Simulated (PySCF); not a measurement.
Structure problem from calculated spectra and properties.

Formula: C7H12P; charge +1.

| Item | Value |
| --- | --- |
| Polarisability | 99.3 au [CAM-B3LYP/def2-SVPD] |
| Rotational structure | rotational constants A, B, C: 2.133, 1.201, 0.925 GHz [PBE0-D3(BJ)/def2-SVP] |
| UV, first state | lowest singlet excitation: 6.29 eV (197 nm, f = 0.000) [TDDFT CAM-B3LYP/def2-SVPD] |
| 13C NMR | chemical shifts (computed TMS as zero) by class: 143.4 (1 C), 125.2 (1 C), 90.3 (1 C), 66.8 (1 C), 24.6 (1 C), 11.1 (1 C), 3.2 (1 C) ppm [GIAO PBE0/pcSseg-1] |
| Valence photoelectron | vertical ionisation energy: 13.84 eV [ΔSCF CAM-B3LYP/def2-SVPD] |
| 1H NMR | chemical shifts (computed TMS as zero) by class: 6.46 (1 H), 6.28 (1 H), 5.97 (1 H), 5.33 (1 H), 3.44 (1 H), 3.28 (1 H), 3.05 (1 H), 2.96 (1 H), 2.86 (1 H), 2.05 (3 H) ppm [GIAO PBE0/pcSseg-1] |
| NMR, other nuclei | isotropic shieldings of nuclei other than C and H, by class: 324 (1 P) ppm [GIAO PBE0/pcSseg-1] |
| UV, strongest line | among the 10 lowest singlet transitions: S4 at 7.05 eV (176 nm, f = 0.364) [TDDFT CAM-B3LYP/def2-SVPD] |

Gas-phase values; electronic properties from PySCF, density fitting. Levels stand in brackets. Geometry: PBE0-D3(BJ)/def2-SVP, one conformer, isolated ion. NMR classes are plain means over equivalent atoms (diastereotopic ones count apart unless rotation or inversion swaps them), as if these changed places fast.

Problem. Give a SMILES that accounts for the data.

Solution. Numbering: `[CH:1]#[C:2][CH2:3][P@H+:4]([CH3:5])[CH2:6][CH:7]=[CH2:8]`. 7 carbons fall into 7 classes; from least to most shielded: terminal =CH2 carbon [C8] (143.4 ppm), alkene CH carbon [C7] (125.2 ppm), terminal alkyne carbon [C1] (90.3 ppm), alkyne carbon [C2] (66.8 ppm), sp3 carbon bound to phosphorus [C6] (24.6 ppm), sp3 carbon bound to phosphorus [C3] (11.1 ppm), sp3 carbon bound to phosphorus [C5] (3.2 ppm). Hydrogen classes from least to most shielded: 1 H on a terminal =CH2 carbon, C8 (6.46 ppm), 1 H on a terminal =CH2 carbon, C8 (6.28 ppm), 1 H on an alkene CH carbon, C7 (5.97 ppm), 1 H on a phosphonium phosphorus, P4 (5.33 ppm), 1 H on an sp3 carbon bound to phosphorus, C3 (3.44 ppm), 1 H on an sp3 carbon bound to phosphorus, C6 (3.28 ppm), 1 H on an sp3 carbon bound to phosphorus, C3 (3.05 ppm), 1 H on a terminal alkyne carbon, C1 (2.96 ppm), 1 H on an sp3 carbon bound to phosphorus, C6 (2.86 ppm), 3 H on an sp3 carbon bound to phosphorus, C5 (2.05 ppm, a mean of values up to 0.6 ppm apart in this geometry). The other shieldings belong to: 324 ppm, phosphonium phosphorus [P4]. The first electron is taken from the HOMO, whose largest Löwdin shares are 0.36 on the alkene CH carbon, 0.35 on the terminal =CH2 carbon, 0.07 on an sp3 carbon bound to phosphorus and 0.04 on the phosphonium phosphorus. The optimised geometry has point group C1 and is an asymmetric top. Structure: `C#CC[P@H+](C)CC=C`. Computed isomers that give other values at the same levels: `C[C@H]1C=C[P@H+](C)C=C1` (rotational constant A: 3.647 GHz; this holds for the one conformer computed); `C=C[P+]1(C)CC=CC1` (13C chemical shifts (computed TMS as zero) by class: 159.2 (1 C), 135.7 (2 C), 125.3 (1 C), 37.1 (2 C), 8.9 (1 C) ppm); `C=CC1=CCC[P@@H+]1C` (lowest singlet excitation: 5.51 eV (225 nm, f = 0.437)). The assignments are read from this structure; whether some other isomer fits the data as well wasn't checked. The mirror image fits equally.

The values belong to the conformer `[CH:1]#[C:2][CH2:3][P@H+:4]([CH3:5])[CH2:6][CH:7]=[CH2:8]`: C2–C3–P4–C5 63°, C3–P4–C6–C7 -51°, P4–C6–C7–C8 -100°.

Wall times with 20 atoms in the input: PBE0/pcSseg-1 NMR shielding (2 runs), 40 to 47 s each; PBE0-D3(BJ)/def2-SVP geometry optimisation (2 runs), 1.7 to 3 min each; TDDFT CAM-B3LYP/def2-SVPD (2 runs), 3.8 to 11 min each. They ran on one thread of various Arm Neoverse and Intel Xeon processors. The times give a sense of scale, and aren't a controlled comparison. The hosts were shared with other jobs.
